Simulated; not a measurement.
`C[Si](O)(Cl)C#N` + NH₃ → `C[Si](N)(O)Cl` + `C#N`  (ligand exchange at the Si–C bond)

Gas-phase electronic energies from the program, PBE0-D4/def2-TZVP geometries. CCSD(T)/CBS is the MP2 limit (def2-TZVPP, def2-QZVPP) plus CCSD(T) − MP2 in def2-TZVPP, frozen cores. This one scheme is used for every species. Functionals use def2-TZVPP. Each species was taken in one conformer, which may not be the lowest.

`C[Si](O)(Cl)C#N`:

Cartesian coordinates in Å:
```
C -0.456 0.948 -1.006
Si 0.397 -0.150 0.190
O 0.787 -1.546 -0.542
Cl 2.040 0.745 1.014
C -0.706 -0.520 1.635
N -1.408 -0.760 2.516
H -0.753 1.881 -0.524
H 0.209 1.181 -1.840
H -1.349 0.454 -1.396
H 1.237 -2.232 -0.046
```

NH₃:

```xyz
4

N    -0.170   -0.211    0.077
H    -0.453    0.670    0.488
H     0.787   -0.378    0.362
H    -0.163   -0.081   -0.927
```

`C[Si](N)(O)Cl`:

```xyz
11

C     1.178   -0.923   -0.050
Si   -0.393    0.049   -0.127
N    -0.144    1.606    0.492
O    -1.634   -0.589    0.730
Cl   -1.018    0.011   -2.118
H     1.974   -0.425   -0.609
H     1.038   -1.915   -0.484
H     1.499   -1.036    0.988
H    -0.926    2.214    0.672
H     0.690    2.125    0.270
H    -2.263   -1.116    0.236
```

`C#N`:

```xyz
3

C    -0.019   -0.003    0.017
N     0.828    0.126   -0.743
H    -0.810   -0.123    0.726
```

```csv
level,ΔE (eV)
PBE-D4,-0.21
MP2/CBS(def2),-0.26
```

**Question.** What does CCSD(T)/CBS give? (An estimate is asked.)

**Answer.** Computed: -0.27 eV. The listed levels differ from it by 0.06, 0.01 eV.

Largest T1 diagnostic among the species: 0.014.

From PBE to PBE0 (25 % exact exchange), in def2-TZVPP and without D4, ΔE moves by −0.04 eV. In def2-TZVPP, CCSD(T) changes the Hartree–Fock value by +0.06 eV (the triples alone add +0.02 eV) and MP2 changes it by +0.07 eV.

CCSD(T)/CBS has its own doubt, a few kJ/mol and more with outer-core shells, so smaller differences from it don't rank the levels.

Wall-clock times of runs on species here (3 to 11 atoms): PBE-D4/def2-TZVPP single point (4 runs), 0.35 to 2.8 s each on 2 to 4 threads; CCSD(T)/def2-QZVPP single point (2 runs), 3.6 to 10 s each on 2 threads; PBE0-D4/def2-TZVP relaxation (4 runs), 1.3 to 40 s each on 2 to 4 threads; CCSD(T)/def2-TZVPP single point (4 runs), 0.6 s to 3.7 min each on 2 to 4 threads. They ran on various AMD EPYC and Arm Neoverse processors (where recorded). Some hosts were shared, and the program was a development build.
